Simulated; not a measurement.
Born–Oppenheimer molecular dynamics of BClFH₂N (6 atoms, charge 0, multiplicity 1). It starts from a relaxed structure.

Method: RKS PBE/def2-SVP.

```json
{"ensemble": "NVE (velocity Verlet)", "time step": "0.5 fs", "steps asked": "166", "starting velocities drawn for": "1500 K", "seed": "96110"}
```

Frames 0.5 fs apart, positions in Å, forces in eV/Å.

Velocities at 50 fs (Å/ps):

```
B 9.64 -11.35 -6.80
Cl -0.33 0.08 2.92
F -2.87 2.77 -0.03
N 1.36 3.17 0.19
H -32.24 17.98 -0.92
H -24.33 4.55 -30.95
```

```xyz
6
Properties=species:S:1:pos:R:3:forces:R:3 time_fs=50 energy_less_start_eV=0.435 T=665
B -0.087 0.064 -0.017 0.59 -0.78 1.05
Cl -0.003 -0.435 1.705 0.07 0.19 -0.21
F 1.058 0.442 -0.611 -0.37 -0.02 0.05
N -1.287 -0.092 -0.742 -2.23 1.99 0.84
H -2.213 0.230 -0.247 2.07 -1.29 -0.72
H -1.204 0.602 -1.484 -0.14 -0.09 -1.02
6
Properties=species:S:1:pos:R:3:forces:R:3 time_fs=50.5 energy_less_start_eV=0.455 T=628
B -0.082 0.058 -0.020 0.34 -0.70 1.12
Cl -0.003 -0.435 1.706 0.08 0.18 -0.27
F 1.057 0.444 -0.611 -0.20 -0.01 -0.02
N -1.286 -0.091 -0.741 -2.50 2.34 0.58
H -2.226 0.237 -0.248 2.38 -1.39 -0.80
H -1.217 0.605 -1.500 -0.10 -0.42 -0.60
6
Properties=species:S:1:pos:R:3:forces:R:3 time_fs=51 energy_less_start_eV=0.463 T=612
B -0.077 0.052 -0.023 0.08 -0.62 1.16
Cl -0.003 -0.435 1.708 0.09 0.16 -0.32
F 1.056 0.445 -0.611 -0.04 -0.01 -0.10
N -1.286 -0.088 -0.741 -2.60 2.63 0.26
H -2.234 0.242 -0.251 2.52 -1.43 -0.82
H -1.229 0.606 -1.518 -0.04 -0.73 -0.19
6
Properties=species:S:1:pos:R:3:forces:R:3 time_fs=51.5 energy_less_start_eV=0.457 T=625
B -0.072 0.046 -0.026 -0.20 -0.54 1.18
Cl -0.003 -0.435 1.709 0.10 0.15 -0.36
F 1.054 0.446 -0.611 0.12 0.00 -0.17
N -1.287 -0.086 -0.741 -2.55 2.81 -0.08
H -2.236 0.242 -0.257 2.52 -1.43 -0.76
H -1.242 0.605 -1.537 0.02 -1.00 0.19
6
Properties=species:S:1:pos:R:3:forces:R:3 time_fs=52 energy_less_start_eV=0.434 T=670
B -0.067 0.040 -0.029 -0.49 -0.47 1.18
Cl -0.003 -0.434 1.710 0.10 0.13 -0.41
F 1.053 0.448 -0.611 0.27 0.01 -0.23
N -1.287 -0.083 -0.741 -2.33 2.89 -0.41
H -2.232 0.240 -0.264 2.36 -1.37 -0.63
H -1.255 0.602 -1.555 0.09 -1.19 0.50
6
Properties=species:S:1:pos:R:3:forces:R:3 time_fs=52.5 energy_less_start_eV=0.396 T=742
B -0.062 0.034 -0.031 -0.78 -0.40 1.16
Cl -0.004 -0.434 1.712 0.11 0.12 -0.45
F 1.051 0.449 -0.612 0.42 0.02 -0.29
N -1.289 -0.079 -0.740 -1.93 2.83 -0.72
H -2.222 0.234 -0.272 2.02 -1.25 -0.43
H -1.267 0.596 -1.572 0.16 -1.31 0.74
6
Properties=species:S:1:pos:R:3:forces:R:3 time_fs=53 energy_less_start_eV=0.351 T=826
B -0.058 0.027 -0.033 -1.07 -0.34 1.12
Cl -0.004 -0.434 1.713 0.11 0.10 -0.48
F 1.050 0.450 -0.612 0.55 0.02 -0.35
N -1.290 -0.075 -0.740 -1.32 2.65 -1.04
H -2.208 0.225 -0.282 1.49 -1.08 -0.14
H -1.279 0.587 -1.587 0.23 -1.35 0.89
6
Properties=species:S:1:pos:R:3:forces:R:3 time_fs=53.5 energy_less_start_eV=0.313 T=899
B -0.053 0.021 -0.035 -1.34 -0.28 1.06
Cl -0.004 -0.434 1.714 0.11 0.08 -0.52
F 1.048 0.452 -0.612 0.67 0.03 -0.39
N -1.292 -0.070 -0.740 -0.47 2.33 -1.37
H -2.190 0.213 -0.292 0.73 -0.84 0.25
H -1.290 0.575 -1.600 0.29 -1.32 0.96
6
Properties=species:S:1:pos:R:3:forces:R:3 time_fs=54 energy_less_start_eV=0.293 T=935
B -0.049 0.014 -0.036 -1.60 -0.21 1.00
Cl -0.004 -0.434 1.716 0.12 0.07 -0.55
F 1.047 0.453 -0.612 0.78 0.03 -0.43
N -1.294 -0.066 -0.741 0.60 1.90 -1.71
H -2.170 0.200 -0.301 -0.24 -0.56 0.75
H -1.301 0.560 -1.611 0.34 -1.23 0.94
6
Properties=species:S:1:pos:R:3:forces:R:3 time_fs=54.5 energy_less_start_eV=0.300 T=922
B -0.045 0.008 -0.037 -1.83 -0.15 0.92
Cl -0.004 -0.434 1.717 0.12 0.05 -0.58
F 1.046 0.455 -0.612 0.86 0.02 -0.46
N -1.296 -0.060 -0.741 1.82 1.39 -2.02
H -2.150 0.185 -0.308 -1.35 -0.25 1.30
H -1.311 0.541 -1.619 0.38 -1.07 0.83
6
Properties=species:S:1:pos:R:3:forces:R:3 time_fs=55 energy_less_start_eV=0.327 T=873
B -0.042 0.001 -0.039 -2.03 -0.07 0.84
Cl -0.004 -0.434 1.718 0.12 0.04 -0.60
F 1.045 0.456 -0.613 0.93 0.01 -0.48
N -1.297 -0.055 -0.742 3.01 0.86 -2.23
H -2.134 0.169 -0.313 -2.42 0.01 1.84
H -1.320 0.521 -1.626 0.40 -0.85 0.63
6
Properties=species:S:1:pos:R:3:forces:R:3 time_fs=55.5 energy_less_start_eV=0.351 T=831
B -0.039 -0.005 -0.039 -2.19 0.02 0.75
Cl -0.004 -0.434 1.719 0.12 0.02 -0.62
F 1.044 0.457 -0.613 0.98 -0.01 -0.49
N -1.298 -0.049 -0.744 3.87 0.40 -2.19
H -2.124 0.154 -0.313 -3.17 0.16 2.21
H -1.328 0.498 -1.631 0.39 -0.59 0.34
```

Of the whole run (83 fs, mean temperature of the second half 737 K): The conserved energy stayed within 1.1 meV per atom of its start (net change 0.28 meV per atom), so the integration is sound. Over the second half the temperature averaged 0.49 of the 1500 K drawn at the start: a run that starts near a minimum puts about half its kinetic energy into the potential. A run of 0.083 ps of so small a system gives no equilibrium averages.

The run took 3.4 min on 1 thread of Arm Neoverse V2, with other jobs on the host, peak memory 0.12 GiB.
